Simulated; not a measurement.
Consider the formal exchange of groups at the Sb–O bond: `C#C[O][SbH2]` + `C[SiH](C)[AlH2]` → `C[SiH]([AlH2])[SbH2]` + `C#COC`.

Gas-phase electronic energies from the program, PBE0-D4/def2-TZVP geometries. CCSD(T)/CBS adds triple-zeta CCSD(T) − MP2 to the extrapolated MP2 energy (def2 sets, frozen cores). This one scheme is used for every species. DFT in def2-TZVPP. Elements past krypton have def2 core potentials. For Sb outer-core shells are correlated without core-valence functions, which leaves a few kJ/mol of doubt a bond.

| level | ΔE (kJ/mol) | difference from CCSD(T)/CBS |
| --- | --- | --- |
| r2SCAN-D4 | 27.4 | -3.2 |
| CAM-B3LYP-D4 | 43.8 | 13.2 |
| ωB97X-V | 38.6 | 8.0 |
| PBE | 21.7 | -8.9 |
| CAM-B3LYP | 47.0 | 16.4 |
| HF/def2-SVP | 37.9 | 7.3 |
| HF/def2-TZVPP | 56.7 | 26.1 |
| CCSD(T)/def2-TZVPP | 31.9 | 1.3 |
| MP2/def2-QZVPP | 32.1 | 1.5 |
| HF/CBS(def2) | 60.3 | 29.7 |
| CCSD(T)/CBS | 30.6 | 0 |

Largest T1 diagnostic among the species: 0.015.

From r2SCAN to r2SCAN0 (25 % exact exchange), in def2-TZVPP and without D4, ΔE moves by −3.3 kJ/mol. Leaving LDA and LC-ωPBE aside and taking each functional with its dispersion term where it has one, the values, not all of them listed here, spread over 26.4 kJ/mol, from HSE06-D4 to B97M-V. LDA lies −19.1 kJ/mol from PBE without D4.

CCSD(T)/CBS has its own doubt, a few kJ/mol and more with outer-core shells, so smaller differences from it don't rank the levels.

Wall times of runs on species here (7 to 13 atoms): PBE0-D4/def2-TZVPP single point (4 runs), 2 to 5 s each; CAM-B3LYP-D4/def2-TZVPP single point (4 runs), 2.4 to 7 s each; MP2/def2-QZVPP single point (3 runs), 11 to 29 s each; PBE0-D4/def2-TZVP vibrational analysis (3 runs), 75 s to 4 min each. They ran on 2 to 4 threads of various AMD EPYC and Arm Neoverse processors (where recorded). Some hosts were shared, and the program was a development build.
